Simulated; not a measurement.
`C#CCOCC` + `[OH][GeH2][SiH3]` → `C#C[O][GeH2][SiH3]` + `CCOC`  (substitution at a C–C bond)

Program: an electronic-structure code. Geometries: PBE0-D4/def2-TZVP. ΔE: electronic, gas phase. CCSD(T)/CBS is the MP2 limit (def2-TZVPP, def2-QZVPP) plus CCSD(T) − MP2 in def2-TZVPP, frozen cores. DFT in def2-TZVPP. B3LYP here is the variant with VWN-RPA as its local correlation; programs differ in this. For Ge outer-core shells are correlated without core-valence functions, which leaves a few kJ/mol of doubt a bond. Scalar relativity is left out up to krypton. One conformer a species, not always the lowest.

`C#CCOCC`:

Cartesian coordinates in Å:
```
C -1.081 0.792 2.667
C -0.677 -0.079 1.948
C -0.185 -1.140 1.070
O -0.302 -0.847 -0.296
C 0.533 0.212 -0.715
C 0.336 0.414 -2.195
H -1.444 1.563 3.305
H -0.766 -2.049 1.243
H 0.861 -1.361 1.333
H 1.582 -0.035 -0.490
H 0.284 1.127 -0.160
H 0.973 1.226 -2.553
H 0.588 -0.493 -2.746
H -0.703 0.670 -2.411
```

`[OH][GeH2][SiH3]`:

```xyz
9

O    -1.806   -1.134   -0.067
Ge   -0.880    0.313    0.442
Si    1.415    0.069   -0.173
H    -1.837   -1.231   -1.021
H    -1.504    1.569   -0.207
H    -1.091    0.359    1.963
H     2.180    1.290    0.200
H     1.512   -0.125   -1.645
H     2.011   -1.109    0.509
```

`C#C[O][GeH2][SiH3]`:

Cartesian coordinates in Å:
```
C 0.808 -2.186 -0.920
C -0.032 -1.380 -1.222
O -0.926 -0.514 -1.535
Ge -1.069 0.974 -0.458
Si 0.534 0.738 1.292
H 1.538 -2.921 -0.686
H -0.829 2.146 -1.423
H -2.541 0.960 -0.018
H 0.241 -0.473 2.094
H 1.904 0.707 0.732
H 0.373 1.948 2.144
```

`CCOC`:

Z-matrix (Å, degrees):
```
C
C 1 1.507
H 1 1.092 2 110.6
H 1 1.092 2 110.6 3 -119.9
H 1 1.092 2 110.4 3 120.0
O 2 1.405 1 108.9 3 59.9
H 2 1.102 1 110.6 3 -60.9
H 2 1.102 1 110.6 3 -179.2
C 6 1.399 2 112.4 1 180.0
H 9 1.090 6 107.7 2 -180.0
H 9 1.100 6 111.6 2 60.6
H 9 1.100 6 111.6 2 -60.6
```

**Question.** Is it downhill or uphill in electronic energy at CCSD(T)/CBS, and by how much? (Best estimate.)

**Answer.** The calculation gave: Uphill: ΔE = +55.7 kJ/mol.

**Question.** What do these levels give: r2SCAN-D4, CAM-B3LYP-D4, ωB97M-V, B2PLYP, PBE-QIDH, PBE, r2SCAN, B3LYP, MP2/def2-SVP, CCSD(T)/def2-TZVPP, SCS-MP2/def2-QZVPP, MP2/CBS(def2)? (An estimate is asked.)

**Answer.** The calculation gave: r2SCAN-D4 43.0, CAM-B3LYP-D4 42.5, ωB97M-V 46.8, B2PLYP 48.2, PBE-QIDH 48.9, PBE 41.5, r2SCAN 43.4, B3LYP 43.7, MP2/def2-SVP 42.9, CCSD(T)/def2-TZVPP 53.3, SCS-MP2/def2-QZVPP 56.0, MP2/CBS(def2) 57.6 kJ/mol.

Largest T1 diagnostic among the species: 0.013.

In def2-TZVPP, CCSD(T) changes the Hartree–Fock value by +5.6 kJ/mol (the triples alone add −0.7 kJ/mol) and MP2 changes it by +7.6 kJ/mol. From BLYP to BHLYP (50 % exact exchange), in def2-TZVPP and without D4, ΔE moves by +3.5 kJ/mol. At CCSD(T), def2-SVP lies −14.0 kJ/mol from the extrapolated value and def2-TZVPP −2.3 kJ/mol.

Wall times of runs on species here (9 to 14 atoms): PBE0-D4/def2-TZVPP single point (4 runs), 1.8 to 4.6 s each; r2SCAN-D4/def2-TZVPP single point (4 runs), 3 to 7 s each; CCSD(T)/def2-SVP single point (4 runs), 2.7 to 13 s each; wB97M-V/def2-TZVPP single point (4 runs), 7 to 17 s each; PBE0-D4/def2-TZVP relaxation (4 runs), 18 to 33 s each; CCSD(T)/def2-TZVPP single point (4 runs), 45 s to 13 min each. They ran on 2 to 4 threads of Arm Neoverse V1 (where recorded). Some hosts were shared with other jobs. The program was a development build.
